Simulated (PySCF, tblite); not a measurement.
Isomers of C6H11P, one GFN2-xTB conformer each. Single-point energies are computed at PBE0/pcSseg-1 (PySCF, gas phase, no added dispersion term), electronic only.

Task: Rank them by PBE0/pcSseg-1 energy, lowest first (kcal/mol).
A. `[CH2:1]=[CH:2][P:3]([CH3:4])[C:5](=[CH2:6])[CH3:7]` with C1–C2–P3–C4 -145°, C2–P3–C5–C6 122°
B. `CC(C)(C)CC#P`
C. `[CH3:1][CH2:2][C:3]([CH3:4])([CH3:5])[C:6]#[P:7]` with C1–C2–C3–C4 178°
D. `[CH:1]#[C:2][P:3]([CH3:4])[CH2:5][CH2:6][CH3:7]` with C2–P3–C5–C6 74°, P3–C5–C6–C7 180°
E. `[CH3:1][CH2:2][P:3]1[CH:4]=[CH:5][CH2:6][CH2:7]1` with C1–C2–P3–C4 -77°, C2–P3–C4–C5 -91°, C4–C5–C6–C7 -12°, C5–C6–C7–P3 17°, C2–P3–C7–C6 83°
F. `[CH:1]#[C:2][CH2:3][PH:4][CH:5]([CH3:6])[CH3:7]` with C2–C3–P4–C5 84°, C3–P4–C5–C6 159°
G. `[CH2:1]=[C:2]([CH3:3])[PH:4][CH:5]1[CH2:6][CH2:7]1` with C1–C2–P4–C5 114°, C2–P4–C5–C6 -60°
H. `[CH2:1]=[CH:2][P:3]1[CH2:4][CH:5]([CH3:6])[CH2:7]1` with C1–C2–P3–C4 142°, C2–P3–C4–C5 84°, P3–C4–C5–C6 136°, C4–C5–C7–P3 -14°, C2–P3–C7–C5 -84°
I. `[CH3:1][CH2:2][C:3]1=[CH:4][CH2:5][CH2:6][PH:7]1` with C1–C2–C3–C4 123°, C3–C4–C5–C6 -18°, C4–C5–C6–P7 25°, C5–C6–P7–C3 -21°, C2–C3–P7–C6 -168°
J. `[CH:1]#[C:2][P:3]([CH3:4])[CH:5]([CH3:6])[CH3:7]` with C2–P3–C5–C6 -70°
K. `[CH2:1]=[CH:2][CH2:3][P:4]([CH3:5])[CH:6]=[CH2:7]` with C1–C2–C3–P4 113°, C2–C3–P4–C5 -173°, C3–P4–C6–C7 -133°

Result: I (0.0), E (0.0), B (15.1), C (16.4), H (17.9), A (21.9), K (23.5), G (27.6), D (32.4), J (32.6), F (39.4).

As drawn, the lowest has a C=C bond outside aromatic rings, which the highest lacks; the highest has a C≡C bond, which the lowest lacks. Neighbours under 2.5 kcal/mol apart (CCC1=CCCP1 and CCP1C=CCC1; CC(C)(C)CC#P and CCC(C)(C)C#P; CCC(C)(C)C#P and C=CP1CC(C)C1; C=CP(C)C(=C)C and C=CCP(C)C=C; others) can change places with a better method, another conformer or zero-point energy. GFN2-xTB itself gives, in the same order: 0.0, 4.8, 17.7, 19.3, 19.8, 34.9, 36.4, 27.9, 37.7, 37.6, 38.0. Both levels put the same isomer lowest; measured from each level's own lowest isomer, the values differ by up to 13.0 kcal/mol (C=CP(C)C(=C)C: 34.9 against 21.9).

Task: Which frontier levels, dipoles and rotational constants go with these structures?

Result: 
| SMILES | HOMO (eV, PBE0/pcSseg-1) | LUMO (eV) | dipole (D) | A, B, C (MHz) |
| --- | --- | --- | --- | --- |
| CCC1=CCCP1 | -6.57 | 0.17 | 1.34 | 3909, 1634, 1261 |
| CCP1C=CCC1 | -6.36 | -0.05 | 1.66 | 3822, 1625, 1462 |
| CC(C)(C)CC#P | -7.40 | -0.98 | 1.72 | 4332, 1121, 1112 |
| CCC(C)(C)C#P | -7.38 | -0.89 | 1.70 | 2608, 1569, 1260 |
| C=CP1CC(C)C1 | -6.51 | -0.25 | 1.40 | 5380, 1235, 1229 |
| C=CP(C)C(=C)C | -6.52 | -0.36 | 1.04 | 2677, 1912, 1273 |
| C=CCP(C)C=C | -6.45 | -0.21 | 1.17 | 3126, 1488, 1138 |
| C=C(C)PC1CC1 | -6.56 | 0.16 | 1.38 | 3643, 1386, 1341 |
| C#CP(C)CCC | -6.74 | 0.18 | 1.29 | 2972, 1333, 1033 |
| C#CP(C)C(C)C | -6.72 | 0.22 | 1.37 | 2863, 1749, 1227 |
| C#CCPC(C)C | -7.05 | 0.51 | 1.44 | 3674, 1345, 1077 |

Task: What happens when harmonic zero-point energies from GFN2-xTB frequencies are added?

Result: 
```
       SMILES  ZPE (kcal/mol)  electronic (kcal/mol)  with ZPE (kcal/mol)
   CCC1=CCCP1            95.1                    0.0                  0.0
   CCP1C=CCC1            95.7                    0.0                  0.6
 CC(C)(C)CC#P            96.5                   15.1                 16.5
 CCC(C)(C)C#P            96.7                   16.4                 18.0
 C=CP1CC(C)C1            95.0                   17.9                 17.9
C=CP(C)C(=C)C            92.7                   21.9                 19.5
  C=CCP(C)C=C            92.8                   23.5                 21.1
 C=C(C)PC1CC1            93.7                   27.6                 26.1
   C#CP(C)CCC            93.4                   32.4                 30.8
 C#CP(C)C(C)C            93.3                   32.6                 30.8
   C#CCPC(C)C            92.5                   39.4                 36.8
```

The zero-point energies span 4.2 kcal/mol. The lowest isomer stays, but the order above it changes.

Wall-clock times with 18 atoms in the input, where recorded: PBE0/pcSseg-1 NMR shielding in PySCF (11 runs), 23 s to 1.7 min each. They ran on one thread of Arm Neoverse V1 or Arm Neoverse V2 (where recorded). Some hosts were shared with other jobs, which can slow a run.
